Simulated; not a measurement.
Reaction (formal exchange of groups at a C–C bond): `C[CH](C)[Zn][NH2]` + `N#CC=O` → `CC(=O)C#N` + `C[CH2][Zn][NH2]`

Computed with an electronic-structure code on PBE0-D4/def2-TZVP structures; ΔE is electronic, products minus reactants. CCSD(T)/CBS is the MP2 limit (def2-TZVPP, def2-QZVPP) plus CCSD(T) − MP2 in def2-TZVPP, frozen cores. This one scheme is used for every species. DFT in def2-TZVPP. B3LYP here is the variant with VWN-RPA as its local correlation; programs differ in this. HSE06 is defined as in plane-wave codes. Scalar relativity is left out up to krypton. Each species was taken in one conformer, which may not be the lowest.

| level | ΔE (kJ/mol) | difference from CCSD(T)/CBS |
| --- | --- | --- |
| BLYP-D4 | -48.0 | -0.4 |
| B3LYP-D4 | -50.2 | -2.6 |
| PBE-QIDH | -51.7 | -4.1 |
| PBE | -52.6 | -5.0 |
| r2SCAN | -54.7 | -7.1 |
| r2SCANh | -55.0 | -7.4 |
| HSE06 | -53.8 | -6.2 |
| CCSD(T)/def2-SVP | -40.8 | 6.8 |
| HF/CBS(def2) | -57.0 | -9.4 |
| CCSD/CBS(def2) | -48.7 | -1.1 |
| CCSD(T)/CBS | -47.6 | 0 |

Largest T1 diagnostic among the species: 0.016.

Leaving LDA and LC-ωPBE aside and taking each functional with its dispersion term where it has one, the values, not all of them listed here, spread over 7.6 kJ/mol, from r2SCAN0-D4 to revPBE-D4. The D4 term adds +3.3 kJ/mol with B3LYP and +1.8 kJ/mol with PBE0; it sums over pairs of atoms, weighted by their polarisabilities, and B3LYP, whose exchange is more repulsive, gets the larger term. In def2-TZVPP, CCSD(T) changes the Hartree–Fock value by +10.5 kJ/mol (the triples alone add +1.1 kJ/mol) and MP2 changes it by +10.2 kJ/mol.

CCSD(T)/CBS has its own doubt, a few kJ/mol, so smaller differences from it don't rank the levels.

Wall times of runs on species here (5 to 14 atoms): BLYP-D4/def2-TZVPP single point (4 runs), 0.8 to 3.6 s each on 2 to 4 threads; PBE-D4/def2-TZVPP single point (4 runs), 1 to 4.1 s each on 2 to 4 threads; MP2/def2-QZVPP single point, 6 s on 2 threads; PBE0-D4/def2-TZVP vibrational analysis (4 runs), 27 s to 5.1 min each on 2 to 4 threads, plus one NVIDIA H100 GPU for one of the runs. They ran on various AMD EPYC and Arm Neoverse processors. The hosts and some GPUs were shared, so the times are rough. The program was a development build.
